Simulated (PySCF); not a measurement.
Atomic charges against the basis set

Compound: C₃H₄O₂SSi.
Structure used (PBE0-D3(BJ)/def2-SVP), in Å, numbered top down from 1:
```xyz
11
C3H4O2SSi angstrom
O     -2.9785   -0.7120    0.0082
C     -2.0368   -0.4626    0.7196
Si    -0.5699    0.5513    0.0129
C      1.0457   -0.3690   -0.2699
C      1.5141    0.4388    0.9393
S      2.9305    0.4246    1.7108
O      0.4467    1.2100    1.2602
H     -1.9905   -0.8528    1.7730
H     -1.0506    1.5669   -0.9554
H      1.6125   -0.1222   -1.1799
H      1.0949   -1.4558   -0.1137
```

PBE0 throughout (PySCF), one geometry, spherical d and f functions. One conformer (not necessarily the lowest) at the PBE0-D3(BJ)/def2-SVP geometry, without solvent, vibrations or thermal averaging. The first 7 of 11 kinds of atom are listed.

Mulliken charges (e):

```json
{"basis": "STO-3G", "functions": "47", "O1": "-0.163", "C2": "-0.063", "Si3": "+0.740", "C4": "-0.330", "C5": "-0.053", "S6": "+0.003", "O7": "-0.287"}
{"basis": "6-31G", "functions": "79", "O1": "-0.337", "C2": "-0.071", "Si3": "+0.992", "C4": "-0.659", "C5": "-0.039", "S6": "+0.079", "O7": "-0.576"}
{"basis": "pcSseg-0", "functions": "79", "O1": "-0.415", "C2": "-0.250", "Si3": "+1.385", "C4": "-0.990", "C5": "-0.097", "S6": "+0.200", "O7": "-0.695"}
{"basis": "6-31G*", "functions": "114", "O1": "-0.332", "C2": "+0.015", "Si3": "+0.733", "C4": "-0.615", "C5": "+0.205", "S6": "-0.122", "O7": "-0.502"}
{"basis": "cc-pVDZ", "functions": "126", "O1": "-0.182", "C2": "+0.016", "Si3": "+0.538", "C4": "-0.195", "C5": "+0.100", "S6": "-0.172", "O7": "-0.325"}
{"basis": "def2-SVP", "functions": "126", "O1": "-0.204", "C2": "-0.021", "Si3": "+0.654", "C4": "-0.281", "C5": "+0.105", "S6": "-0.136", "O7": "-0.381"}
{"basis": "aug-cc-pVDZ", "functions": "205", "O1": "-0.434", "C2": "+0.357", "Si3": "+0.704", "C4": "+0.221", "C5": "+0.435", "S6": "-0.099", "O7": "-0.866"}
{"basis": "6-311+G(2d,p)", "functions": "229", "O1": "-0.282", "C2": "-0.160", "Si3": "+1.029", "C4": "-0.654", "C5": "+0.601", "S6": "-0.553", "O7": "-0.447"}
{"basis": "def2-TZVP", "functions": "253", "O1": "-0.228", "C2": "+0.020", "Si3": "+0.434", "C4": "-0.366", "C5": "+0.202", "S6": "-0.216", "O7": "-0.288"}
{"basis": "cc-pVTZ", "functions": "274", "O1": "-0.222", "C2": "+0.043", "Si3": "+0.434", "C4": "-0.306", "C5": "+0.187", "S6": "-0.207", "O7": "-0.259"}
{"basis": "IGLO-III", "functions": "303", "O1": "-0.354", "C2": "+0.047", "Si3": "+1.065", "C4": "-0.516", "C5": "+0.008", "S6": "+0.023", "O7": "-0.542"}
{"basis": "pcSseg-2", "functions": "322", "O1": "-0.319", "C2": "+0.103", "Si3": "+0.769", "C4": "-0.339", "C5": "+0.196", "S6": "-0.180", "O7": "-0.436"}
```

IAO charges (e):

```csv
basis,functions,O1,C2,Si3,C4,C5,S6,O7
STO-3G,47,-0.154,-0.145,+0.935,-0.537,-0.056,+0.028,-0.369
6-31G,79,-0.305,-0.029,+0.929,-0.570,+0.104,-0.092,-0.503
pcSseg-0,79,-0.291,-0.042,+0.953,-0.586,+0.091,-0.077,-0.502
6-31G*,114,-0.331,-0.008,+1.042,-0.581,+0.136,-0.106,-0.538
cc-pVDZ,126,-0.325,-0.007,+1.025,-0.579,+0.136,-0.103,-0.532
def2-SVP,126,-0.325,-0.009,+1.041,-0.578,+0.130,-0.090,-0.538
aug-cc-pVDZ,205,-0.347,+0.003,+1.036,-0.584,+0.143,-0.110,-0.543
"6-311+G(2d,p)",229,-0.349,-0.004,+1.066,-0.595,+0.135,-0.100,-0.551
def2-TZVP,253,-0.348,-0.006,+1.077,-0.598,+0.136,-0.098,-0.554
cc-pVTZ,274,-0.343,-0.005,+1.064,-0.596,+0.139,-0.103,-0.549
IGLO-III,303,-0.350,-0.006,+1.076,-0.599,+0.133,-0.093,-0.554
pcSseg-2,322,-0.348,-0.006,+1.076,-0.599,+0.136,-0.099,-0.553
```

Problem. Which scheme is steadiest as the basis changes?

Solution. Largest range over the bases for any column: IAO 0.20 e, Mulliken 1.21 e. IAO charges move least and Mulliken charges most, counted in e. Without the minimal STO-3G basis the ranges are IAO 0.15, Mulliken 1.21 e.

Problem. How much do the charges still move between the two largest bases, IGLO-III and pcSseg-2?

Solution. At most, over all atoms: Mulliken 0.297 e, IAO 0.006 e.

Problem. What do the same runs give for the total energy, the frontier levels and the dipole moment?

Solution. 
```tsv
basis	energy (Eh)	HOMO (eV)	LUMO (eV)	μ (D)
STO-3G	-943.0645	-2.58	1.52	2.32
6-31G	-954.0818	-6.74	-2.40	2.80
pcSseg-0	-952.8331	-6.88	-2.52	2.46
6-31G*	-954.2425	-6.61	-2.25	2.43
cc-pVDZ	-954.2966	-6.57	-2.24	2.30
def2-SVP	-953.8657	-6.57	-2.33	2.17
aug-cc-pVDZ	-954.3229	-6.77	-2.56	2.16
6-311+G(2d,p)	-954.3865	-6.78	-2.60	2.09
def2-TZVP	-954.4152	-6.73	-2.52	2.07
cc-pVTZ	-954.4094	-6.71	-2.46	2.15
IGLO-III	-954.4160	-6.71	-2.55	1.93
pcSseg-2	-954.4269	-6.77	-2.58	2.16
```

The dipole is fixed by the density alone, so its range of 0.87 D shows that the density itself changes with the basis, not only its division among atoms.

Time and hardware: 12 timed runs behind this (inputs of 11 atoms) took 4.8 to 69 s of wall time each (median 24 s), on one thread of Arm Neoverse V1. For example: PBE0/STO-3G NMR shielding, 4.8 s; PBE0/6-31G NMR shielding, 9.4 s; PBE0/def2-SVP NMR shielding, 14 s; PBE0/6-311+G(2d,p) NMR shielding, 36 s; PBE0/cc-pVTZ NMR shielding, 49 s; PBE0/pcSseg-2 NMR shielding, 69 s. The times give a sense of scale, and aren't a controlled comparison. The hosts were shared, so the times are rough.
